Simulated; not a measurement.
Species: Ne2+. Configuration: [He] 2s2 2p4. Calculated with a radial shooting solver on a logarithmic mesh with Libxc functionals: Dirac Kohn-Sham, PBE, spin-unpolarised, spherical densities, finite nucleus; open shells fill j = l - 1/2 first; Fermi nuclear charge, rms radius 3.0055 fm.

Radial electron density D(r) = 4 pi r^2 rho(r):

```
   r/bohr * D(r) (the largest magnitude, 10.9, reaches the edge; | marks zero)
  0.01022 |  *
  0.01134 |   *
  0.01249 |    *
  0.01385 |     *
  0.01537 |      *
  0.01692 |       *
  0.01878 |         *
  0.02083 |          *
  0.02293 |            *
  0.02545 |               *
  0.02824 |                 *
  0.03133 |                    *
  0.03449 |                       *
  0.03827 |                          *
  0.04246 |                              *
  0.04674 |                                 *
  0.05186 |                                     *
  0.05755 |                                         *
  0.06335 |                                            *
  0.07029 |                                                *
  0.07799 |                                                  *
  0.08654 |                                                     *
  0.09526 |                                                      *
   0.1057 |                                                      *
   0.1173 |                                                     *
   0.1291 |                                                   *
   0.1433 |                                                 *
    0.159 |                                             *
    0.175 |                                         *
   0.1942 |                                    *
   0.2154 |                                *
    0.239 |                            *
   0.2631 |                          *
    0.292 |                        *
    0.324 |                        *
   0.3566 |                         *
   0.3957 |                           *
   0.4391 |                             *
   0.4833 |                                *
   0.5363 |                                  *
    0.595 |                                   *
   0.6603 |                                  *
   0.7268 |                                 *
   0.8064 |                              *
   0.8948 |                          *
    0.985 |                     *
    1.093 |                 *
    1.213 |            *
    1.335 |        *
    1.481 |     *
    1.644 |   *
    1.824 | *
    2.007 |*
    2.228 |*
    2.472 *
    2.721 *
    3.019 *
```

D(r) has 2 maxima, at r = 0.103, 0.614 bohr, and minima at 0.311 bohr, inside which lie 2.21 electrons.

The run behind this took 0.04 s of wall time on one thread (processor not recorded).
